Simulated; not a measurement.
The numbers below are computed, except where a source is named.
Species: Sn4+. Configuration: [Kr] 4d9.75 5s0.25 (fractional occupations, a model configuration).

Level of theory: non-relativistic Kohn-Sham, BLYP, spin-unpolarised, spherical densities, point nucleus; relativity is left out, which matters for an element this heavy (a radial shooting solver on a logarithmic mesh with Libxc functionals).

Energy parts (eV):
| part | energy |
|---|---|
| total | -163864.150 |
| kinetic | 163808.335 |
| electron-nucleus | -387592.177 |
| Hartree | 64274.380 |
| exchange-correlation | -4354.689 |

Orbitals (lengths in bohr, moments of r in powers of bohr; <r^-3> diverges for s and p1/2; r(max) is where P^2 peaks):
orbital  occ.  eigenvalue (eV)     <r^2>  <r^-3>   r(max)
1s          2        -28019.74  0.001238       -  0.02014
2s          2        -4171.443   0.02029       -   0.1116
2p          6        -3905.459   0.01528    4058  0.08732
3s          2        -837.3714    0.1420       -   0.3201
3p          6        -727.6793    0.1368   738.2   0.3066
3d         10        -524.1266    0.1173   117.8   0.2515
4s          2        -167.1153    0.8101       -   0.7715
4p          6        -130.5292    0.9126   134.0   0.7986
4d       9.75         -69.6998     1.315   15.16   0.8770
5s       0.25         -45.5453     4.919       -    1.910

The highest occupied level is 5s at -45.545 eV. Virial ratio -V/T = 2.00034. Summed over all electrons, <r^2> = 23.55 bohr^2, which gives a Langevin (diamagnetic) susceptibility term of -18.7 x 10^-6 cm^3/mol.

Time and hardware: the calculation behind this took 0.12 s on one thread (processor not recorded).
